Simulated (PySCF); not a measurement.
BH₆P, charge +1, multiplicity 2. Atoms are numbered in the order given.

```xyz
8

B     -1.3238     0.0861     0.0000
H     -1.7359     0.3038     1.1291
H     -2.2248    -0.7967     0.0000
H     -1.7359     0.3038    -1.1291
P      0.5916    -0.0144     0.0000
H      1.1450    -0.6548     1.1323
H      1.1450    -0.6548    -1.1323
H      1.1518     1.2839     0.0000
```
Charge +1, spin multiplicity 2.

Geometry: PBE-D3(BJ)/def2-TZVP. The geometry has at least one imaginary mode, so it is a saddle point at that level. The multiplicity is an assumed one; other spin states were not compared. The isomer is the one that the SMILES or the coordinates give; other isomers of the formula were not compared.

Level of theory: PySCF 2.14.0 with PBE-D3(BJ)/def2-TZVP.

Frequencies are harmonic and unscaled.

```csv
mode,ν (cm⁻¹),IR (km/mol),moving atoms (share of kinetic energy)
1,521i,198.8,"H 86 %, B 14 %"
2,142,2.0,H 99 %
3,408,9.6,"H 91 %, B 8 %"
4,473,1.7,H 97 %
5,612,19.1,"H 67 %, B 20 %, P 13 %"
6,630,3.4,"B 47 %, H 33 %, P 21 %"
7,787,5.6,"H 78 %, B 21 %"
8,800,2.9,"H 82 %, B 10 %"
9,957,39.0,"H 92 %, P 8 %"
10,1002,1.6,H 94 %
11,1048,3.8,H 98 %
12,1050,1.3,H 98 %
13,2093,59.6,H 92 %
14,2349,5.1,H 96 %
15,2421,7.2,H 99 %
16,2449,17.8,H 96 %
17,2453,4.6,H 96 %
18,2478,42.6,"H 89 %, B 11 %"
```
